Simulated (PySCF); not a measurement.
B(H)3(SH2) (BH5S), SMILES B.S (of its parts, which are bonded in the computed structure), neutral, multiplicity 1. Atoms are numbered in the order given.

```xyz
7

B     -1.3624     0.0393     0.0000
H     -1.6250    -0.5664     1.0108
H     -1.6250    -0.5664    -1.0108
H     -1.6258     1.2126     0.0000
S      0.6068    -0.1096     0.0000
H      0.9899     0.7389     0.9721
H      0.9899     0.7389    -0.9721
```

Coordinates come from a PBE0-D3(BJ)/def2-TZVP optimisation.

Level of theory: PySCF with B3LYP/pcSseg-2.

GIAO shieldings, no solvent; atoms alike by connectivity are averaged. δ = σ(ref) − σ: ¹¹B against BF3 (σ = 86.3 ppm); ¹H against TMS (σ = 31.68 ppm); ³³S against H2S (σ = 688.9 ppm), references at their B3LYP-D3(BJ)/def2-TZVP geometries, non-relativistic.

Task: Estimate the chemical shifts. (The exact figures need the calculation; the answer reports its results.)

Result: 
| nucleus | atoms | count | δ (ppm) |
|---|---|---|---|
| ¹¹B | B1 | 1 | -41.5 |
| ¹H | H6, H7 | 2 | 3.22 |
| ¹H | H2, H3, H4 | 3 | 2.13 |
| ³³S | S5 | 1 | 128.7 |
